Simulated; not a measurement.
Reactions of H₂Se₂, SMILES `[SeH][SeH]`.

Gas-phase electronic energies from the program, PBE0-D4/def2-TZVP geometries. CBS: MP2 limit from def2 TZ/QZ plus the TZ coupled-cluster correction, frozen cores. This one scheme is used for every species, atoms too. Functionals use def2-TZVPP. No spin–orbit coupling; open shells (•) take unrestricted orbitals. Spin–orbit coupling would lower the free atoms: clearly for Se. Elements past krypton have def2 core potentials. Bonds to Ga, Ge, Se, Sn, Zn are less sure, by a few kJ/mol each and by 10 to 20 or more in all where they break to atoms, as the def2 sets lack core-valence functions. Scalar relativity is left out up to krypton. One conformer a species, not always the lowest.

```json
{"reaction": "`[SeH][SeH]` + `OP[SiH3]` → `OP[SiH2][SeH]` + H₂Se", "PBE-D4 (eV)": "-0.61", "ωB97M-V (eV)": "-0.65", "ωB97X-V (eV)": "-0.64", "CCSD(T)/CBS(def2) (eV)": "-0.70"}
{"reaction": "`[SeH][SeH]` + `[OH][SnH3]` → `[OH][SnH2][SeH]` + H₂Se", "PBE-D4 (eV)": "-0.84", "ωB97M-V (eV)": "-0.88", "ωB97X-V (eV)": "-0.87", "CCSD(T)/CBS(def2) (eV)": "-0.98"}
{"reaction": "`[SeH][SeH]` + `NCF` → `NC(F)[SeH]` + H₂Se", "PBE-D4 (eV)": "0.61", "ωB97M-V (eV)": "0.61", "ωB97X-V (eV)": "0.60", "CCSD(T)/CBS(def2) (eV)": "0.60"}
{"reaction": "`[SeH][SeH]` + `C[CH]1[CH2][GeH2]1` → `[SeH][CH]1[CH2][GeH2]1` + `C[SeH]`", "PBE-D4 (eV)": "0.59", "ωB97M-V (eV)": "0.54", "ωB97X-V (eV)": "0.52", "CCSD(T)/CBS(def2) (eV)": "0.50"}
{"reaction": "`[SeH][SeH]` + `C1=NCC1` → `[SeH]C1CC=N1` + H₂Se", "PBE-D4 (eV)": "0.45", "ωB97M-V (eV)": "0.42", "ωB97X-V (eV)": "0.41", "CCSD(T)/CBS(def2) (eV)": "0.36"}
{"reaction": "`[SeH][SeH]` + `[CH3][Zn][F]` → `[F][Zn][CH2][SeH]` + H₂Se", "PBE-D4 (eV)": "0.66", "ωB97M-V (eV)": "0.60", "ωB97X-V (eV)": "0.57", "CCSD(T)/CBS(def2) (eV)": "0.54"}
{"reaction": "`[SeH][SeH]` → 2 H• + 2 Se•", "PBE-D4 (eV)": "9.54", "ωB97M-V (eV)": "9.18", "ωB97X-V (eV)": "9.36", "CCSD(T)/CBS(def2) (eV)": "9.43"}
{"reaction": "`[SeH][SeH]` + `[F][GaH2]` → `[F][GaH][SeH]` + H₂Se", "PBE-D4 (eV)": "-1.04", "ωB97M-V (eV)": "-1.09", "ωB97X-V (eV)": "-1.09", "CCSD(T)/CBS(def2) (eV)": "-1.17"}
{"reaction": "`[SeH][SeH]` + `[CH3][GeH2][SiH2]P` → `[CH3][GeH2][SeH]` + `P[SiH2][SeH]`", "PBE-D4 (eV)": "-0.95", "ωB97M-V (eV)": "-1.10", "ωB97X-V (eV)": "-1.08", "CCSD(T)/CBS(def2) (eV)": "-1.13"}
{"reaction": "`[SeH][SeH]` + `[CH3][AlH][SiH3]` → `[CH3][AlH][SiH2][SeH]` + H₂Se", "PBE-D4 (eV)": "-0.57", "ωB97M-V (eV)": "-0.63", "ωB97X-V (eV)": "-0.63", "CCSD(T)/CBS(def2) (eV)": "-0.69"}
```

Largest T1 diagnostic: 0.016, for `[CH3][Zn][F]`.

Wall times of runs on species here (3 to 13 atoms): PBE-D4/def2-TZVPP single point (22 runs), 0.8 to 17 s each on 2 to 4 threads; PBE0-D4/def2-TZVPP single point (22 runs), 0.56 to 23 s each on 2 to 4 threads; wB97X-V/def2-TZVPP single point (22 runs), 1.3 to 44 s each on 2 to 4 threads; wB97M-V/def2-TZVPP single point (22 runs), 1.8 to 59 s each on 2 to 4 threads; CCSD(T)/def2-TZVPP single point (20 runs), 1.4 s to 13 min each on 2 to 4 threads, plus one NVIDIA H100 GPU for one of the runs; PBE0-D4/def2-TZVP vibrational analysis (19 runs), 4.5 s to 2.7 min each on 2 to 4 threads. They ran on various AMD EPYC, Arm Neoverse and Intel Xeon processors (where recorded). Some hosts and some GPUs were shared with other jobs. The program was a development build.
